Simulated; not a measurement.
Tc+, 42 electrons, occupied as [Kr] 4d5 5s1. Method: Dirac Kohn-Sham, exchange-only B88, spin-unpolarised, spherical densities, finite nucleus; open shells are shared between the two j in proportion to 2j + 1; Fermi nuclear charge, rms radius 4.4112 fm; computed with a radial shooting solver on a logarithmic mesh with Libxc functionals.

Normalised radial functions P(r) = r R(r) (large component), r in bohr:

| r | 3d5/2 |
|---|---|
| 0.004926 | 0.0002 |
| 0.00657 | 0.0005 |
| 0.008763 | 0.0011 |
| 0.01159 | 0.0025 |
| 0.01546 | 0.0057 |
| 0.02063 | 0.0125 |
| 0.02751 | 0.0269 |
| 0.03669 | 0.0563 |
| 0.04894 | 0.1133 |
| 0.06527 | 0.2173 |
| 0.08705 | 0.3921 |
| 0.1161 | 0.6550 |
| 0.1549 | 0.9940 |
| 0.2065 | 1.3411 |
| 0.2755 | 1.5700 |
| 0.3674 | 1.5500 |
| 0.4901 | 1.2501 |
| 0.6536 | 0.7914 |
| 0.8718 | 0.3732 |
| 1.153 | 0.1264 |
| 1.538 | 0.0262 |
| 2.052 | 0.0030 |
| 2.737 | 0.0002 |
| 3.65 | 0.0000 |
| 4.868 | 0.0000 |
| 6.493 | 0.0000 |
| 8.661 | 0.0000 |

3d5/2: eigenvalue -254.60 eV, 0 radial nodes, <r> = 0.401 bohr, 90 % of the charge inside 0.639 bohr.

The calculation behind this needed 0.13 s of wall time on one thread (processor not recorded).
